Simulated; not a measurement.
Calculated with an electronic-structure code (gas phase, PBE0-D4/def2-TZVP geometries, no zero-point term in ΔE). CCSD(T)/CBS adds triple-zeta CCSD(T) − MP2 to the extrapolated MP2 energy (def2 sets, frozen cores). This one scheme is used for every species. DFT in def2-TZVPP. B3LYP here is the variant with VWN-RPA as its local correlation; programs differ in this. HSE06 is defined as in plane-wave codes. Elements past krypton have def2 core potentials. For In outer-core shells are correlated without core-valence functions, which leaves a few kJ/mol of doubt a bond. Scalar relativity is left out up to krypton. One conformer a species, not always the lowest.

`[OH][InH][OH]` + `[ZnH2]` → `[OH][InH][ZnH]` + H₂O  (formal exchange of groups at the In–O bond)

| level | ΔE (kcal/mol) | difference from CCSD(T)/CBS |
| --- | --- | --- |
| LDA (SPW92) | -10.2 | -0.1 |
| PBE-D4 | -10.3 | -0.2 |
| revPBE-D4 | -9.4 | 0.7 |
| BLYP-D4 | -8.8 | 1.3 |
| r2SCAN-D4 | -8.3 | 1.8 |
| B97M-V | -6.3 | 3.8 |
| PBE0-D4 | -11.7 | -1.6 |
| B3LYP-D4 | -10.2 | -0.1 |
| r2SCANh-D4 | -9.2 | 0.9 |
| r2SCAN0-D4 | -10.5 | -0.4 |
| HSE06-D4 | -11.8 | -1.7 |
| BHLYP-D4 | -11.3 | -1.2 |
| ωB97X-V | -8.0 | 2.1 |
| B2PLYP | -9.1 | 1.0 |
| PBE-QIDH | -10.5 | -0.4 |
| revPBE | -10.4 | -0.3 |
| BLYP | -9.2 | 0.9 |
| r2SCAN | -8.3 | 1.8 |
| PBE0 | -11.7 | -1.6 |
| r2SCANh | -9.2 | 0.9 |
| r2SCAN0 | -10.5 | -0.4 |
| HSE06 | -11.8 | -1.7 |
| BHLYP | -11.0 | -0.9 |
| CAM-B3LYP | -8.3 | 1.8 |
| LC-ωPBE | -7.3 | 2.8 |
| RPA@PBE/def2-TZVPP | -7.3 | 2.8 |
| HF/def2-SVP | -13.9 | -3.8 |
| MP2/def2-SVP | -8.7 | 1.4 |
| CCSD/def2-SVP | -11.4 | -1.3 |
| CCSD(T)/def2-SVP | -11.1 | -1.0 |
| HF/def2-TZVPP | -10.9 | -0.8 |
| MP2/def2-TZVPP | -8.7 | 1.4 |
| SCS-MP2/def2-TZVPP | -8.1 | 2.0 |
| CCSD/def2-TZVPP | -9.6 | 0.5 |
| CCSD(T)/def2-TZVPP | -8.8 | 1.3 |
| HF/def2-QZVPP | -10.7 | -0.6 |
| MP2/def2-QZVPP | -9.4 | 0.7 |
| HF/CBS(def2) | -10.7 | -0.6 |
| MP2/CBS(def2) | -10.0 | 0.1 |
| CCSD/CBS(def2) | -10.8 | -0.7 |
| CCSD(T)/CBS | -10.1 | 0 |

Largest T1 diagnostic among the species: 0.017.

From r2SCAN to r2SCAN0 (25 % exact exchange), in def2-TZVPP and without D4, ΔE moves by −2.2 kcal/mol. In def2-TZVPP, CCSD(T) changes the Hartree–Fock value by +2.1 kcal/mol (the triples alone add +0.7 kcal/mol) and MP2 by +2.2 kcal/mol.

Wall times of runs on species here (3 to 6 atoms): revPBE-D4/def2-TZVPP single point (4 runs), 0.2 to 3.3 s each on 2 to 4 threads; PBE0-D4/def2-TZVPP single point (4 runs), 0.2 to 2.8 s each on 2 to 4 threads; CCSD(T)/def2-SVP single point (2 runs), 0.15 to 3.9 s each on 2 threads; r2SCANh-D4/def2-TZVPP single point (4 runs), 0.4 to 3.7 s each on 2 to 4 threads; CCSD(T)/def2-QZVPP single point (2 runs), 1.4 to 6.5 s each on 2 threads, plus one NVIDIA H100 GPU for one of the runs; PBE0-D4/def2-TZVP vibrational analysis (4 runs), 0.8 s to 1.7 min each on 2 to 4 threads. The processor was Arm Neoverse V1 (where recorded). Some hosts and some GPUs were shared, and the program was a development build.
